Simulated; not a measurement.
Reactions of `O[SiH](F)[SiH2]F`.

Gas-phase electronic energies from the program, PBE0-D4/def2-TZVP geometries. CBS: MP2 limit from def2 TZ/QZ plus the TZ coupled-cluster correction, frozen cores. This one scheme is used for every species. Functionals use def2-TZVPP. B3LYP here is the variant with VWN-RPA as its local correlation; programs differ in this. For Ge outer-core shells are correlated without core-valence functions, which leaves a few kJ/mol of doubt a bond. Scalar relativity is left out up to krypton. Each species was taken in one conformer, which may not be the lowest.

| reaction | CCSD(T)/CBS(def2) (kcal/mol) |
| --- | --- |
| `O[SiH](F)[SiH2]F` + H₂ → `O[SiH2][SiH2]F` + H–F | ? |
| `O[SiH](F)[SiH2]F` + `O[SiH2]OC(O)F` → `OC(F)O[SiH2]F` + `O[SiH2][SiH](O)F` | -0.3 |
| `O[SiH](F)[SiH2]F` + `O[SiH2]N[Si](O)(F)F` → `O[SiH](F)N[Si](O)(F)F` + `O[SiH2][SiH2]F` | -3.7 |
| `O[SiH](F)[SiH2]F` + `C[Si](O)(F)F` → `O[SiH2][SiH](O)F` + `C[Si](F)(F)F` | -0.3 |
| `O[SiH](F)[SiH2]F` + ethylene → `C=C[SiH](F)[SiH2]F` + H₂O | 23.5 |
| `O[SiH](F)[SiH2]F` + `O[SiH2]C[SiH](O)O` → `O[SiH](O)C[SiH](O)F` + `O[SiH2][SiH2]F` | ? |
| `O[SiH](F)[SiH2]F` → `O[Si]F` + `F[SiH3]` | ? |
| `O[SiH](F)[SiH2]F` + `O[SiH](O)O` → `O[SiH](O)O[SiH](O)F` + `F[SiH3]` | -39.7 |
| `O[SiH](F)[SiH2]F` + NH₃ → `N[SiH](O)[SiH2]F` + H–F | 19.7 |
| `O[SiH](F)[SiH2]F` + `[GeH3][S][GeH3]` → `O[SiH](F)[S][GeH3]` + `F[SiH2][GeH3]` | -13.4 |

Fill in the missing values. (An estimate is asked.)

The program gave: `O[SiH](F)[SiH2]F` + H₂ → `O[SiH2][SiH2]F` + H–F: +30.6 kcal/mol; `O[SiH](F)[SiH2]F` + `O[SiH2]C[SiH](O)O` → `O[SiH](O)C[SiH](O)F` + `O[SiH2][SiH2]F`: -6.1 kcal/mol; `O[SiH](F)[SiH2]F` → `O[Si]F` + `F[SiH3]`: +27.0 kcal/mol.

Largest T1 diagnostic: 0.015, for `O[Si]F`.

Wall-clock times of runs on species here (2 to 14 atoms): PBE0-D4/def2-TZVPP single point (25 runs), 0.05 to 14 s each on 2 to 4 threads, plus one NVIDIA H100 GPU for 6 of the runs; PBE0-D4/def2-TZVP vibrational analysis (15 runs), 0.15 s to 2.3 min each on 2 to 4 threads. They ran on various AMD EPYC, Arm Neoverse and Intel Xeon processors (where recorded). Some hosts and some GPUs were shared, and the program was a development build.
